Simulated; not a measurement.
Gas-phase electronic energies from the program, PBE0-D4/def2-TZVP geometries. CBS: MP2 limit from def2 TZ/QZ plus the TZ coupled-cluster correction, frozen cores. This one scheme is used for every species. Functionals use def2-TZVPP. One conformer a species, not always the lowest.

`CB[SiH]1C[SiH2]1` + PH₃ → `CBP` + `C1[SiH2][SiH2]1`  (cleavage of the B–Si bond)

```json
{"level": "ωB97X-V", "ΔE (kcal/mol)": "-1.4"}
{"level": "ωB97M-V", "ΔE (kcal/mol)": "1.8"}
```

(1) What does CCSD(T)/CBS give? (An estimate is asked.)

Largest T1 diagnostic among the species: 0.015.

Results:

(1) The calculation gave: +1.8 kcal/mol. The listed levels differ from it by -3.2, 0.0 kcal/mol.

In def2-TZVPP, CCSD(T) changes the Hartree–Fock value by +15.3 kcal/mol (the triples alone add +2.6 kcal/mol) and MP2 changes it by +16.8 kcal/mol. From PBE to PBE0 (25 % exact exchange), in def2-TZVPP and without D4, ΔE moves by −2.2 kcal/mol.

CCSD(T)/CBS has its own doubt, a few kJ/mol and more with outer-core shells, so smaller differences from it don't rank the levels.

Wall-clock times of runs on species here: PBE0-D4/def2-TZVP vibrational analysis (3 runs), 8.5 to 73 s each. They ran on 2 threads of AMD EPYC 7B13 or Intel Xeon Platinum 8375C (where recorded). Some shared hosts; development build.
